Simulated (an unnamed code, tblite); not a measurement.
Cost and result up the ladder for C₁₂H₁₄In₂ (relaxed from a model of (H2In-mu-Ph)2, whose bonding it doesn't keep) (28 atoms). The state is a singlet with charge 0. Geometry: PBE-D4/def2-SVP.

Cartesian coordinates in Å:
```
In -1.254 -1.271 0.443
H -1.490 -2.656 -0.586
H -1.413 -1.171 2.168
C -1.497 0.660 -0.649
C -1.375 1.893 0.045
C -1.704 3.112 -0.565
C -2.152 3.130 -1.897
C -2.277 1.930 -2.612
C -1.955 0.709 -1.992
In 1.042 0.213 -1.500
H 1.554 1.871 -1.470
H 0.800 -0.818 -2.883
C 1.440 -0.941 0.369
C 1.700 -0.259 1.587
C 2.135 -0.944 2.730
C 2.310 -2.338 2.688
C 2.055 -3.042 1.502
C 1.629 -2.349 0.355
H -1.017 1.898 1.089
H -1.606 4.055 -0.004
H -2.403 4.087 -2.380
H -2.627 1.942 -3.657
H -2.067 -0.227 -2.565
H 1.561 0.834 1.641
H 2.335 -0.392 3.662
H 2.644 -2.878 3.588
H 2.190 -4.134 1.466
H 1.442 -2.914 -0.573
```

The unnamed code on 4 threads of Arm Neoverse V1 on a shared host; xTB runs through tblite. Times are rough, summed over both states, and most runs start from the orbitals of an earlier one. PBE0-D4/def2-SVP serves as the yardstick here, not as an exact answer. The other state is a triplet.

In the def2 sets In takes a core potential; there is no spin–orbit coupling. The xTB rows come from tblite.

xTB has no spin-polarisation term.

```
                           level  functions  wall time  vertical triplet (eV)  difference from PBE0-D4/def2-SVP (eV)
                        GFN2-xTB         80          –                   3.39                                  -0.57
                        GFN1-xTB         94          –                   3.54                                  -0.42
                 PBE-D4/def2-SVP        290       34 s                   3.65                                  -0.32
r2SCAN-D4/def2-SVP (with forces)        290       61 s                   3.78                                  -0.18
                PBE0-D4/def2-SVP        290       79 s                   3.96                                   0.00
```

Wall time of the runs with 28 atoms in the input: PBE-D4/def2-SVP single point in the unnamed code (2 runs), 7.5 to 26 s each on 4 threads; r2SCAN-D4/def2-SVP single point in the unnamed code (2 runs), 17 to 44 s each on 4 threads; PBE0-D4/def2-SVP single point in the unnamed code (2 runs), 16 to 63 s each on 4 threads. They ran on Arm Neoverse V1. Each time covers all that its run computed. The machines were shared, so the times are rough. The unnamed code was a development build.
